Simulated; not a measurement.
Reactions of C5H6, SMILES `C=C1C=C1C`.

Program: an electronic-structure code. Geometries: PBE0-D4/def2-TZVP. ΔE: electronic, gas phase. CBS: MP2 limit from def2 TZ/QZ plus the TZ coupled-cluster correction, frozen cores. This one scheme is used for every species. Functionals use def2-TZVPP. B3LYP here is the variant with VWN-RPA as its local correlation; programs differ in this. Triplets are unrestricted, without spin–orbit coupling. For Ge outer-core shells are correlated without core-valence functions, which leaves a few kJ/mol of doubt a bond. Scalar relativity is left out up to krypton. One conformer a species, not always the lowest.

```tsv
reaction	PBE0-D4 (kJ/mol)	B3LYP-D4 (kJ/mol)	ωB97X-V (kJ/mol)
`C=C1C=C1C` + HCl → `C=C1C=C1Cl` + CH₄	38	35	41
`C=C1C=C1C` + `[CH3][Ge]([OH])([OH])[Cl]` → `C[O][Ge]([CH3])([OH])[Cl]` + `C=C1C=C1`	86	79	78
`C=C1C=C1C` + H₂S → `C=C1C=C1S` + CH₄	-4	-5	2
`C=C1C=C1C` → `C#CC(=C)C`	-50	-74	-58
`C=C1C=C1C` → `C#CC1CC1`	-25	-27	-35
`C=C1C=C1C` → `C#C/C=C/C`	-53	-76	-59
`C=C1C=C1C` → `C=C1C=C1` + `[CH2]` (triplet)	466	460	475
`C=C1C=C1C` → `C1=C[C@H]2C[C@@H]12`	-8	17	-12
`C=C1C=C1C` + `CCC(C)C(C)C` → `CCC(C)(C)C(C)C` + `C=C1C=C1`	34	35	28
`C=C1C=C1C` → `C=C=C1CC1`	-8	-11	-5
```

Task: Give the CCSD(T)/CBS values in the same order. (An estimate is asked.)

Result: Computed: 41, 81, 1, -85, -45, -85, 463, -15, 23, -8 kJ/mol.

Largest T1 diagnostic: 0.013, for `C=C1C=C1S`.

Wall times of runs on species here (2 to 26 atoms): PBE0-D4/def2-TZVPP single point (17 runs), 0.2 to 12 s each on 2 to 6 threads, plus one NVIDIA H100 GPU for 3 of the runs; PBE0-D4/def2-TZVP vibrational analysis (14 runs), 1.5 s to 4.1 min each on 2 to 4 threads. They ran on various AMD EPYC, Arm Neoverse and Intel Xeon processors (where recorded). Some hosts and some GPUs were shared, so the times are rough. The program was a development build.
